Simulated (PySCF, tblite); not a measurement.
Parent: `[CH3:1][CH2:2][P:3]1[CH2:4][CH2:5][O:6][CH2:7][CH2:8]1` with C1–C2–P3–C4 173°, C2–P3–C4–C5 -156°, P3–C4–C5–O6 65°, C4–C5–O6–C7 -66°, C5–O6–C7–C8 66°, C6H13OP.

The geometries are computed with GFN2-xTB (gas phase). One conformer each, not checked by frequencies here.

| coordinate of the parent | value |
| --- | --- |
| C1–C2 | 1.523 Å |
| C2–P3 | 1.863 Å |
| P3–C4 | 1.865 Å |
| C4–C5 | 1.529 Å |
| C5–O6 | 1.407 Å |
| O6–C7 | 1.407 Å |
| C7–C8 | 1.529 Å |
| P3–C8 | 1.865 Å |
| C1–C2–P3 | 111.8° |
| C2–P3–C4 | 98.2° |
| C2–P3–C8 | 99.4° |
| C4–P3–C8 | 94.0° |
| P3–C4–C5 | 109.1° |
| C4–C5–O6 | 113.1° |
| C5–O6–C7 | 113.3° |
| O6–C7–C8 | 113.3° |
| P3–C8–C7 | 109.0° |

**Question.** How does the shared frame change in `[CH3:1][O:2][C:3](=[O:4])[P:5]1[CH2:6][CH2:7][O:8][CH2:9][CH2:10]1` with C1–O2–C3–O4 0°, O2–C3–P5–C6 -51°, C3–P5–C6–C7 -56°, P5–C6–C7–O8 -59°, C6–C7–O8–C9 69°, C7–O8–C9–C10 -68°, C6H11O3P? Atoms pair as C2 = C3, P3 = P5, C4 = C6, C5 = C7, O6 = O8, C7 = C9, C8 = C10 (parent first).

**Answer.** 
```tsv
parent	relative	value in the relative	change
C2–P3	C3–P5	1.852 Å	-0.011
P3–C4	P5–C6	1.862 Å	-0.003
C4–C5	C6–C7	1.529 Å	0.000
C5–O6	C7–O8	1.405 Å	-0.002
O6–C7	O8–C9	1.409 Å	+0.002
C7–C8	C9–C10	1.530 Å	+0.001
P3–C8	P5–C10	1.860 Å	-0.005
C2–P3–C4	C3–P5–C6	98.9°	+0.7
C2–P3–C8	C3–P5–C10	97.7°	-1.7
C4–P3–C8	C6–P5–C10	97.3°	+3.3
P3–C4–C5	P5–C6–C7	113.3°	+4.2
C4–C5–O6	C6–C7–O8	113.4°	+0.3
C5–O6–C7	C7–O8–C9	113.0°	-0.3
O6–C7–C8	O8–C9–C10	113.9°	+0.6
P3–C8–C7	P5–C10–C9	113.8°	+4.8
```

Of the parent's bonds, C2–P3 changes most (-0.011 Å). Bonds of the relative outside the shared frame: C1–O2 1.424, O2–C3 1.332, C3=O4 1.203 Å. Point group C1 → C1.

**Question.** How does the shared frame change in `[F:1][C:2]([F:3])([F:4])[P:5]1[CH2:6][CH2:7][O:8][CH2:9][CH2:10]1` with C2–P5–C6–C7 156°, P5–C6–C7–O8 -66°, C6–C7–O8–C9 66°, C7–O8–C9–C10 -66°, C5H8F3OP? Atoms pair as C2 = C2, P3 = P5, C4 = C6, C5 = C7, O6 = O8, C7 = C9, C8 = C10 (parent first).

**Answer.** 
```tsv
parent	relative	value in the relative	change
C2–P3	C2–P5	1.894 Å	+0.031
P3–C4	P5–C6	1.858 Å	-0.007
C4–C5	C6–C7	1.533 Å	+0.004
C5–O6	C7–O8	1.405 Å	-0.002
O6–C7	O8–C9	1.406 Å	-0.001
C7–C8	C9–C10	1.533 Å	+0.004
P3–C8	P5–C10	1.858 Å	-0.007
C2–P3–C4	C2–P5–C6	97.2°	-1.0
C2–P3–C8	C2–P5–C10	97.1°	-2.3
C4–P3–C8	C6–P5–C10	94.5°	+0.5
P3–C4–C5	P5–C6–C7	107.5°	-1.6
C4–C5–O6	C6–C7–O8	113.0°	-0.1
C5–O6–C7	C7–O8–C9	113.7°	+0.4
O6–C7–C8	O8–C9–C10	113.0°	-0.3
P3–C8–C7	P5–C10–C9	107.5°	-1.5
```

Of the parent's bonds, C2–P3 changes most (+0.031 Å). Bonds of the relative outside the shared frame: F1–C2 1.341, C2–F3 1.344, C2–F4 1.341 Å. Point group C1 → Cs.

**Question.** How does the shared frame change in `[CH3:1]/[CH:2]=[CH:3]\[P:4]1[CH2:5][CH2:6][O:7][CH2:8][CH2:9]1` with C2–C3–P4–C5 -86°, C3–P4–C5–C6 -156°, P4–C5–C6–O7 66°, C5–C6–O7–C8 -66°, C6–O7–C8–C9 66°, C7H13OP? Atoms pair as C1 = C2, C2 = C3, P3 = P4, C4 = C9, C5 = C8, O6 = O7, C7 = C6, C8 = C5 (parent first).

**Answer.** 
| parent | relative | value in the relative | change |
| --- | --- | --- | --- |
| C1–C2 | C2=C3 | 1.327 Å | -0.196 |
| C2–P3 | C3–P4 | 1.823 Å | -0.040 |
| P3–C4 | P4–C9 | 1.863 Å | -0.002 |
| C4–C5 | C9–C8 | 1.529 Å | 0.000 |
| C5–O6 | C8–O7 | 1.407 Å | 0.000 |
| O6–C7 | O7–C6 | 1.407 Å | 0.000 |
| C7–C8 | C6–C5 | 1.528 Å | -0.001 |
| P3–C8 | P4–C5 | 1.870 Å | +0.005 |
| C1–C2–P3 | C2–C3–P4 | 123.5° | +11.7 |
| C2–P3–C4 | C3–P4–C9 | 98.5° | +0.3 |
| C2–P3–C8 | C3–P4–C5 | 98.8° | -0.6 |
| C4–P3–C8 | C9–P4–C5 | 93.3° | -0.7 |
| P3–C4–C5 | P4–C9–C8 | 108.8° | -0.3 |
| C4–C5–O6 | C9–C8–O7 | 113.0° | -0.1 |
| C5–O6–C7 | C8–O7–C6 | 113.1° | -0.2 |
| O6–C7–C8 | O7–C6–C5 | 113.2° | -0.1 |
| P3–C8–C7 | P4–C5–C6 | 108.7° | -0.3 |

Of the parent's bonds, C1–C2 changes most (-0.196 Å). Bonds of the relative outside the shared frame: C1–C2 1.488 Å. Point group C1 → C1.

**Question.** How does the shared frame change in `[CH3:1][S:2][CH2:3][P:4]1[CH2:5][CH2:6][O:7][CH2:8][CH2:9]1` with C1–S2–C3–P4 -67°, S2–C3–P4–C5 -74°, C3–P4–C5–C6 -155°, P4–C5–C6–O7 65°, C5–C6–O7–C8 -65°, C6–O7–C8–C9 66°, C6H13OPS? Atoms pair as C2 = C3, P3 = P4, C4 = C9, C5 = C8, O6 = O7, C7 = C6, C8 = C5 (parent first).

**Answer.** 
```
  parent  relative  value in the relative  change
   C2–P3     C3–P4                1.866 Å  +0.003
   P3–C4     P4–C9                1.862 Å  -0.003
   C4–C5     C9–C8                1.530 Å  +0.001
   C5–O6     C8–O7                1.406 Å  -0.001
   O6–C7     O7–C6                1.408 Å  +0.001
   C7–C8     C6–C5                1.530 Å  +0.001
   P3–C8     P4–C5                1.860 Å  -0.005
C2–P3–C4  C3–P4–C9                  97.7°    -0.5
C2–P3–C8  C3–P4–C5                  98.9°    -0.5
C4–P3–C8  C9–P4–C5                  94.0°     0.0
P3–C4–C5  P4–C9–C8                 108.4°    -0.7
C4–C5–O6  C9–C8–O7                 113.0°    -0.1
C5–O6–C7  C8–O7–C6                 113.5°    +0.2
O6–C7–C8  O7–C6–C5                 113.3°     0.0
P3–C8–C7  P4–C5–C6                 108.7°    -0.3
```

Of the parent's bonds, P3–C8 changes most (-0.005 Å). Bonds of the relative outside the shared frame: C1–S2 1.812, S2–C3 1.820 Å. Point group C1 → C1.

Run times: 5 timed runs behind this (inputs of 18 to 22 atoms) took 0.18 to 84 s of wall time each (median 0.48 s), on one thread of various Arm Neoverse processors (where recorded). Some hosts were shared with other jobs, which can slow a run.
